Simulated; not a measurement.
Starting geometry of a relaxation: F2H3Si2, drawn as F[SiH][SiH2]F.

```xyz
7

Si     1.2707     0.2249     0.4330
Si    -0.9086    -0.0218     0.0105
F     -1.6656     1.4839     0.0669
F      2.0270    -1.2809     0.3733
H      1.8657     1.1128    -0.5768
H     -1.5055    -0.9097     1.0192
H     -1.0836    -0.6092    -1.3261
```
Charge 0, spin multiplicity 2.

Problem. Does this structure survive relaxation with PBE0/def2-TZVP, unrestricted, and what comes out?

Solution. After 13 energy evaluations the energy has fallen by 7.04 kcal/mol and the intended bonds are there. The end point (C1): minimum.

Final geometry:
Distances (Å): Si1–Si2 2.354, Si1–F4 1.611, Si1–H5 1.493, Si2–F3 1.605, Si2–H6 1.484, Si2–H7 1.487; angles (°): Si2–Si1–F4 109.1, Si2–Si1–H5 115.3, F4–Si1–H5 106.9, Si1–Si2–F3 106.6, Si1–Si2–H6 109.6, Si1–Si2–H7 114.7, F3–Si2–H6 108.8, F3–Si2–H7 107.4, H6–Si2–H7 109.6.

Another start of this set ends 9.36 kcal/mol lower at this level (F[SiH](F)[SiH2]; C1). At the end point <S²> = 0.75. Bonds are judged by distance (1.2 times the sum of covalent radii, 1.32 for bridging hydrogen, 1.5 where pieces are held stiffly; atoms across a flat four-ring of two O, N, S or halogen bridges, and doubly bridged s-block atoms, are not joined).

The first relaxation and Hessian took very roughly 3 core-minutes.
